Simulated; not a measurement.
Species: AlOClH4, charge 0, singlet. AlOClH4 (SMILES O.[AlH2][Cl]).
B3LYP-D3(BJ)/def2-TZVP minimum from the program:
```xyz
7

Al     0.9210    -0.2538     0.0886
H      1.3923    -1.2123     1.2434
H      1.9263     0.4007    -0.9428
Cl    -1.0680    -0.6484    -0.6652
O      0.3446     1.4265     1.0315
H     -0.6202     1.4877     0.9440
H      0.7279     2.2329     0.6604
```
Charge 0, spin multiplicity 1.

Total energies in hartree. Open shells are spin-unrestricted; no spin-orbit coupling. Cores are frozen in correlated methods. No relativity. For partners of very few electrons the exact lower level stands in for a higher one.

| species | HF/cc-pV(T+d)Z | CCSD(T)/cc-pV(T+d)Z | HF/cc-pV(Q+d)Z | CCSD(T)/cc-pV(Q+d)Z | CCSD(T)/cc-pV(D+d)Z | CCSDT(Q)/cc-pV(D+d)Z |
|---|---|---|---|---|---|---|
| 1: AlOClH4 (SMILES O.[AlH2][Cl]) | -778.76661 | -779.36013 | -778.77997 | -779.41890 | -779.17163 | -779.17322 |
| 2: Al (doublet) | -241.87908 | -241.93131 | -241.88044 | -241.93374 | -241.92191 | -241.92229 |
| 3: H (doublet) | -0.49981 | -0.49981 | -0.49995 | -0.49995 | -0.49928 | -0.49928 |
| 4: Cl (doublet) | -459.48556 | -459.67356 | -459.48916 | -459.69449 | -459.60403 | -459.60445 |
| 5: O (triplet) | -74.81176 | -74.97396 | -74.81729 | -74.99357 | -74.90995 | -74.91013 |

Problem. Work out the atomisation energy (electronic, to ground-state atoms) in kJ/mol: take Hartree-Fock from cc-pV(Q+d)Z, extrapolate the CCSD(T) correlation energy as X^-3 (X = 3, 4), and add CCSDT(Q) - CCSD(T) in cc-pV(D+d)Z. 1 hartree = 2625.5 kJ/mol.

Solution. 
Species 1: correlation (64·(-0.63893) - 27·(-0.59352))/37 = -0.67207; step -0.00159; E1 = -778.77997 + (-0.67207) + (-0.00159) = -779.45363
Species 2: correlation (64·(-0.05330) - 27·(-0.05223))/37 = -0.05408; step -0.00038; E2 = -241.88044 + (-0.05408) + (-0.00038) = -241.93490
Species 3: correlation (64·(0.00000) - 27·(0.00000))/37 = 0.00000; step +0.00000; E3 = -0.49995 + (0.00000) + (+0.00000) = -0.49995
Species 4: correlation (64·(-0.20533) - 27·(-0.18800))/37 = -0.21798; step -0.00042; E4 = -459.48916 + (-0.21798) + (-0.00042) = -459.70756
Species 5: correlation (64·(-0.17628) - 27·(-0.16220))/37 = -0.18655; step -0.00018; E5 = -74.81729 + (-0.18655) + (-0.00018) = -75.00402
-1·E1 +1·E2 +4·E3 +1·E4 +1·E5 = 0.80735 hartree = 2119.7 kJ/mol.
